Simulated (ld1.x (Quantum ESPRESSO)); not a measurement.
Pseudopotential generation for Lr: TM, revPBE, scalar-relativistic.

Input for ld1.x (Quantum ESPRESSO) 7.5:

```
&input
   title='Lr', zed=103., rel=1, dft='REVPBE', iswitch=3,
   config='[Rn] 5f14 6d0 7s1.5 7p0',
   nld=4, rlderiv=3.55, eminld=-8.0, emaxld=5.0, deld=0.04
 /
 &inputp
   pseudotype=2, tm=.true., lloc=-2, rcloc=1.10,
   nlcc=.true., new_core_ps=.true., rcore=0.65,
   file_pseudopw='Lr.UPF', file_wfcaegen='ae.wfc', file_wfcncgen='nc.wfc', file_beta='beta', file_chi='chi'
 /
4
6S  1  0   2.00   0.00  1.30  1.30  0.0
6P  2  1   6.00   0.00  1.75  1.75  0.0
6D  3  2   0.00   0.00  3.25  3.25  0.0
5F  4  3  14.00   0.00  0.90  0.90  0.0
 &test
   configts(1)='5f14 6s2 6p6 6d0 7s1.5 7p0'
 /
```

Command:

```bash
ld1.x < Lr.in > Lr.out
```

The program printed (shortened: banner, matrices, multipoles, cross overlaps and the repeated all-electron block are left out):

```
[... start of the log left out ...]
      Enforcing V''(0)=0 (lloc=-2)

      Local pseudo, rcloc= 1.094 Estimated cut-off energy=    26.88 Ry

      Computing core charge for nlcc:

       r > 0.66 : true rho core
      Core charge pseudized with two Bessel functions
      Integrated core pseudo-charge :  30.27

      Wfc   6S  rcut= 1.304  Using Troullier-Martins method

      Wfc   6P  rcut= 1.760  Using Troullier-Martins method

      Wfc   6D  rcut= 3.288  Using Troullier-Martins method

      Wfc   5F  rcut= 0.896  Using Troullier-Martins method

       Warning: n=2, l=0 expected 1 nodes, found 2
       Setting wfc to zero for this iteration
       (This warning will only be printed once per wavefunction)

     ------------------- End of pseudopotential generation -------------------

     Computing logarithmic derivative in   3.56634

       Warning: n=1, l=0 expected 0 nodes, found 1
       Setting wfc to zero for this iteration
       (This warning will only be printed once per wavefunction)

 %%%%%%%%%%%%%%%%%%%%%%%%%%%%%%%%%%%%%%%%%%%%%%%%%%%%%%%%%%%%%%%%%%%%%%%%%%%%%%
     Error in routine run_pseudo (1):
     Errors in PS-KS equation
 %%%%%%%%%%%%%%%%%%%%%%%%%%%%%%%%%%%%%%%%%%%%%%%%%%%%%%%%%%%%%%%%%%%%%%%%%%%%%%

     stopping ...
```

The run stopped because the pseudo-atom solver did not find the valence states with the expected number of nodes, which is the usual sign of a ghost state.

The run took about 0.59 s on one core of a shared server CPU.
